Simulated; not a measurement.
Ti3+, configuration [Ne] 3s1.5 3p6 3d1 4s0.5 (fractional occupations, a model configuration). Calculated with a radial shooting solver on a logarithmic mesh with Libxc functionals: non-relativistic Kohn-Sham, exchange-only LDA, spin-polarised, spherical densities, point nucleus; open shells are filled with parallel spins first.

Local quantities along the radius. ELF = 1/(1 + alpha^2) is the electron localisation function; alpha = (tau - tau_W)/tau_unif compares the Pauli kinetic energy density with that of the uniform gas (summed over spins); 4 pi r^2 rho is in e/bohr; s = |grad rho|/(2 (3 pi^2)^(1/3) rho^(4/3)) is the reduced gradient; r v_xc is r times the local exchange-correlation potential of spin up (hartree bohr).

r (bohr),ELF,alpha,4 pi r^2 rho,s,r v_xc
0.002603,1.000,0.01356,0.5378,0.3845,-0.04743
0.003389,1.000,0.01420,0.8809,0.3888,-0.06106
0.004378,1.000,0.01506,1.407,0.3944,-0.07774
0.005701,1.000,0.01628,2.252,0.4019,-0.09928
0.007364,1.000,0.01797,3.492,0.4116,-0.1252
0.009589,1.000,0.02052,5.371,0.4248,-0.1578
0.01249,0.999,0.02440,8.020,0.4424,-0.1969
0.01613,0.999,0.03034,11.41,0.4654,-0.2412
0.021,0.998,0.04065,15.65,0.4974,-0.2926
0.02713,0.997,0.05872,20.02,0.5395,-0.3459
0.03533,0.991,0.09571,23.88,0.5980,-0.4006
0.04563,0.970,0.1744,25.84,0.6717,-0.4478
0.05942,0.880,0.3699,25.17,0.7566,-0.4846
0.07676,0.601,0.8144,22.43,0.7988,-0.5077
0.09995,0.306,1.505,19.83,0.6776,-0.5320
0.1291,0.302,1.519,20.36,0.4138,-0.5850
0.1681,0.563,0.8802,24.39,0.2980,-0.6793
0.2172,0.788,0.5182,27.70,0.3808,-0.7725
0.2828,0.841,0.4342,25.21,0.5713,-0.8178
0.3682,0.667,0.7066,16.80,0.8402,-0.7812
0.4756,0.186,2.091,9.466,0.8929,-0.7111
0.6193,0.216,1.907,7.952,0.3211,-0.7512
0.8,0.704,0.6485,9.498,0.3094,-0.8740
1.042,0.823,0.4632,8.542,0.5908,-0.9211
1.346,0.694,0.6638,4.964,0.9904,-0.8410
1.752,0.285,1.583,1.877,1.575,-0.6843
2.263,0.118,2.737,0.6415,1.946,-0.5624
2.947,0.296,1.541,0.2489,2.377,-0.4747
3.807,0.605,0.8078,0.07605,4.461,-0.3525
4.957,0.614,0.7932,0.01039,11.51,-0.1985
6.404,0.265,1.664,0.0005479,38.97,-0.08109

On this mesh the ELF has minima near r = 0.11, 0.54, 2.3 bohr, which separate the shells, and maxima near 0.28 (0.84), 1.0 (0.82), 4.4 (0.65).

The calculation behind this took 0.11 s on one thread (processor not recorded).
